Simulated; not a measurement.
`BN([SiH2]C)[SiH](C)C` + `CCS` → `CCS[SiH2]C` + `BN[SiH](C)C`  (ligand exchange at the Si–N bond)

Isolated molecules relaxed with PBE0-D4/def2-TZVP; ΔE leaves out vibrations. CCSD(T)/CBS adds triple-zeta CCSD(T) − MP2 to the extrapolated MP2 energy (def2 sets, frozen cores). Functionals use def2-TZVPP. B3LYP here is the variant with VWN-RPA as its local correlation; programs differ in this. Each species was taken in one conformer, which may not be the lowest.

`BN([SiH2]C)[SiH](C)C`:

Cartesian coordinates in Å:
```
B 2.087 -0.977 0.174
N 0.782 -0.456 0.229
Si -0.533 -1.582 -0.072
C -0.678 -1.988 -1.883
Si 0.473 1.249 0.544
C -0.334 1.458 2.213
C -0.615 1.944 -0.806
H 2.245 -2.151 -0.046
H 3.038 -0.266 0.341
H -0.317 -2.815 0.726
H -1.790 -0.933 0.399
H 0.244 -2.448 -2.246
H -1.501 -2.685 -2.059
H -0.864 -1.085 -2.470
H 1.793 1.930 0.530
H -1.298 0.944 2.255
H 0.301 1.055 3.005
H -0.509 2.517 2.425
H -0.144 1.830 -1.786
H -0.792 3.010 -0.640
H -1.588 1.448 -0.833
```

`CCS`:

Z-matrix (Å, degrees):
```
C
C 1 1.514
H 1 1.094 2 110.6
H 1 1.091 2 111.0 3 120.4
H 1 1.093 2 111.0 3 -119.6
S 2 1.813 1 114.1 3 -177.2
H 2 1.092 1 111.5 3 58.7
H 2 1.093 1 110.8 3 -60.2
H 6 1.343 2 96.8 1 -62.2
```

`CCS[SiH2]C`:

Cartesian coordinates in Å:
```
C -0.012 0.933 -2.264
C -0.617 1.475 -0.986
S 0.383 1.150 0.506
Si -0.041 -0.913 0.834
C 0.681 -1.376 2.490
H 0.064 -0.155 -2.239
H -0.632 1.208 -3.123
H 0.990 1.335 -2.421
H -0.700 2.563 -1.027
H -1.623 1.082 -0.821
H -1.519 -1.105 0.800
H 0.536 -1.775 -0.237
H 1.761 -1.214 2.499
H 0.236 -0.777 3.287
H 0.492 -2.431 2.703
```

`BN[SiH](C)C`:

```xyz
15

B    -0.954    2.048   -0.580
N     0.248    1.402   -0.285
Si    0.506   -0.165    0.464
C     1.393   -1.290   -0.732
C    -1.120   -0.884    1.008
H    -1.993    1.521   -0.302
H    -0.935    3.124   -1.108
H     1.090    1.901   -0.542
H     1.391    0.048    1.647
H     1.623   -2.251   -0.264
H     0.778   -1.479   -1.616
H     2.337   -0.850   -1.066
H    -1.783   -1.060    0.158
H    -0.946   -1.841    1.508
H    -1.636   -0.224    1.709
```

Q: Is it downhill or uphill in electronic energy at CCSD(T)/CBS, and by how much? (Estimate.)

A: Computed: Downhill: ΔE = -9.5 kJ/mol.

Q: What do these levels give: PBE-D4, B3LYP-D4, ωB97M-V, r2SCAN, PBE0, HF/def2-TZVPP? (Estimate.)

A: Computed: PBE-D4 -19.5, B3LYP-D4 -10.1, ωB97M-V -9.4, r2SCAN -17.9, PBE0 -21.4, HF/def2-TZVPP -9.6 kJ/mol.

Largest T1 diagnostic among the species: 0.011.

From PBE to PBE0 (25 % exact exchange), in def2-TZVPP and without D4, ΔE moves by +3.3 kJ/mol. The D4 term adds +7.8 kJ/mol with B3LYP and +4.9 kJ/mol with PBE0; it sums over pairs of atoms, weighted by their polarisabilities, and B3LYP, whose exchange is more repulsive, gets the larger term.

Wall-clock times of runs on species here (9 to 21 atoms): PBE0-D4/def2-TZVPP single point (4 runs), 1.6 to 9 s each on 2 to 4 threads, plus one NVIDIA H100 GPU for 2 of the runs; PBE-D4/def2-TZVPP single point (4 runs), 1.7 to 9.5 s each on 2 to 4 threads, plus one NVIDIA H100 GPU for 2 of the runs; wB97M-V/def2-TZVPP single point (4 runs), 4.5 to 13 s each on 2 to 4 threads, plus one NVIDIA H100 GPU for 2 of the runs; B97M-V/def2-TZVPP single point (3 runs), 3.8 to 9.5 s each on 4 threads, plus one NVIDIA H100 GPU for one of the runs; PBE0-D4/def2-TZVP relaxation (4 runs), 11 to 52 s each on 2 to 4 threads, plus one NVIDIA H100 GPU for 2 of the runs; PBE0-D4/def2-TZVP vibrational analysis (2 runs), 50 s to 3.4 min each on 4 threads. They ran on various AMD EPYC, Arm Neoverse and Intel Xeon processors. The hosts and some GPUs were shared with other jobs. The program was a development build.
